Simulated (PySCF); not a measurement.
C₆H₁₄P₂S.
Numbering: `[PH2:1][CH2:2][CH2:3][P:4]1[CH2:5][CH2:6][S:7][CH2:8][CH2:9]1`

Probes without a nucleus sit at each ring's centroid and 1 Å off its mean plane on both sides; NICS is minus the shielding there, NICSzz its component along the normal. Level: GIAO PBE0/pcSseg-1 (PySCF, non-relativistic, gas phase) on the GFN2-xTB geometry, one conformer.

Ring bond lengths (Å), with Mayer bond orders in brackets: P4–C5 1.864 (0.95), C5–C6 1.519 (1.01), C6–S7 1.820 (1.01), S7–C8 1.820 (1.01), C8–C9 1.519 (1.01), C9–P4 1.866 (0.95).

Problem. Give the NICS values of each ring in ppm.

Solution. 
```tsv
ring	type	NICS(0)	NICS(1), two faces	NICS(1)zz, two faces	rms pucker (Å)	centre to ring atoms, mean (Å)
P4–C5–C6–S7–C8–C9	6-membered ring with P and S; formal bonds all single	-3.3	-2.8 / -2.0	3.5 / 6.2	0.32	1.64
```

Problem. What do they say, and how far can they be read as aromaticity?

Solution. 
- P4–C5–C6–S7–C8–C9: mean NICS(1)zz 4.9 ppm, deshielded. C5, C6, C8, C9 have four or more neighbours, so the value isn't read as a sign of a π ring current.

Problem. What field does 1 T along the ring normal induce along that normal at the first NICS(1) probe listed for ring P4–C5–C6–S7–C8–C9, 1 Å off the ring?

Solution. NICSzz × B0 = 3.5 ppm × 1 T = 4 μT, along the applied field.

Problem. How shielded are the nuclei of the rings and their hydrogens (means over atoms taken as equivalent)?

Solution. 
```csv
atoms,environment,σ isotropic (ppm)
P4,phosphine phosphorus,372.2
C5 (×2),sp3 carbon bound to phosphorus,152.1
C6 (×2),sp3 carbon bound to sulfur,152.1
S7,sulfide sulfur,477.0
H on C5 (×4),methylene hydrogen,29.88
H on C6 (×4),methylene hydrogen,28.92
```

Run time: the PBE0/pcSseg-1 NMR shielding run behind this (23 atoms in its input) took 1.9 min (wall time) on one thread (processor not recorded).
